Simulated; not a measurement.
Consider the substitution at a C–C bond: `C=C[CH2][AlH][Cl]` + `O[SiH3]` → `[SiH3]O[CH2][AlH][Cl]` + `C=C`.

Computed with an electronic-structure code on PBE0-D4/def2-TZVP structures; ΔE is electronic, products minus reactants. CCSD(T)/CBS is the MP2 limit (def2-TZVPP, def2-QZVPP) plus CCSD(T) − MP2 in def2-TZVPP, frozen cores. This one scheme is used for every species. Functionals use def2-TZVPP. B3LYP here is the variant with VWN-RPA as its local correlation; programs differ in this. One conformer a species, not always the lowest.

```tsv
species	B3LYP-D4 energy (Eh)
`C=C[CH2][AlH][Cl]`	-820.72855
`O[SiH3]`	-367.23038
`[SiH3]O[CH2][AlH][Cl]`	-1109.30256
`C=C`	-78.62841
```

Work out ΔE.

ΔE = (-1109.30256) + (-78.62841) − (-820.72855) − (-367.23038) = 0.02796 Eh = +73.4 kJ/mol. CCSD(T)/CBS gives +81.2 kJ/mol.

Largest T1 diagnostic among the species: 0.011.

In def2-TZVPP, CCSD(T) changes the Hartree–Fock value by +8.8 kJ/mol (the triples alone add +1.7 kJ/mol) and MP2 changes it by +23.1 kJ/mol. From PBE to PBE0 (25 % exact exchange), in def2-TZVPP and without D4, ΔE moves by +4.5 kJ/mol.

Wall times of runs on species here (6 to 11 atoms): PBE0-D4/def2-TZVPP single point (4 runs), 0.5 to 3.3 s each; CCSD(T)/def2-TZVPP single point (4 runs), 2.7 s to 2.3 min each. They ran on 2 to 4 threads of various AMD EPYC and Arm Neoverse processors (where recorded). Some hosts were shared, and the program was a development build.
